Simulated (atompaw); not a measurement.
## Scattering properties, PAW (atompaw) potential for La (Z = 57)

La (Z = 57), PAW, made with atompaw 4.2.0.5 (LDA (PW92), scalar-relativistic). Core [Kr] 4d10, reference 4f0 5s2 5p6 5d1 6s0 6p0 (charge +2). Waves: 5s (bound): rc 2.05 bohr; 6s (bound, empty): rc 2.95 bohr; 5p (bound): rc 2.40 bohr; 6p (bound, empty): rc 2.65 bohr; 5d (bound): rc 2.95 bohr; 5d channel at -0.65 Ry: rc 2.95 bohr; 4f (bound, empty): rc 1.40 bohr; 4f channel at 0.85 Ry: rc 1.40 bohr. Local part: bessel scheme, radius 2.20 bohr. Core correction: smooth core density matched at 1.65 bohr. Augmentation charge: sinc compensation charge, radius 2.15 bohr; PAW radius 2.95 bohr; waves and projectors: custom rrkj gramschmidtortho.

The phase is arctan(r·u′/u) with u = r·R(r), unwrapped; energies in Ry, scanned from -6 to 5 Ry. A pole is an energy at which the radial function vanishes at the test radius. The pseudo phase is shifted by a multiple of π to meet the all-electron one at the reference energy, and phase errors are pseudo minus all-electron; the curves can meet again beyond the range given. Levels narrower than the energy grid can be missing from the lists of poles.

| channel | radius (bohr) | reference energy (Ry) | poles, all-electron | poles, pseudo | unbroken range about the reference energy with phases within 0.05 rad | phase error 1 Ry above the reference energy (rad) |
| --- | --- | --- | --- | --- | --- | --- |
| s | 2.96 | -1.01 | -3.69, 2.16 | -3.70, 0.26 | -3.9 to -0.7 | -0.309 |
| p | 2.96 | -0.73 | -2.32, 3.40 | -2.32, 2.42 | below 0.3 | -0.047 |
| d | 2.96 | -1.09 | -0.24 | -0.24 | below 1.8 | +0.000 |
| f | 2.96 | -1.27 | -1.21, 2.41 | -1.21, 2.42 | below 4.4 | +0.000 |

Phases in the d channel:

```tsv
E (Ry)	all-electron	pseudo
-6.00	1.415	1.416
-5.52	1.406	1.407
-5.04	1.396	1.397
-4.56	1.383	1.384
-4.08	1.366	1.367
-3.60	1.344	1.345
-3.12	1.313	1.314
-2.64	1.264	1.264
-2.16	1.169	1.170
-1.68	0.901	0.902
-1.20	-0.491	-0.491
-0.72	-1.376	-1.376
-0.24	-1.571	-1.571
0.24	-1.670	-1.670
0.72	-1.755	-1.753
1.20	-1.866	-1.859
1.68	-2.085	-2.055
2.16	-2.785	-2.630
2.64	-3.984	-3.846
3.12	-4.380	-4.335
3.60	-4.524	-4.506
4.08	-4.598	-4.594
4.56	-4.646	-4.652
```

Timing: the atompaw run behind this took 27 s on one thread (processor not recorded).
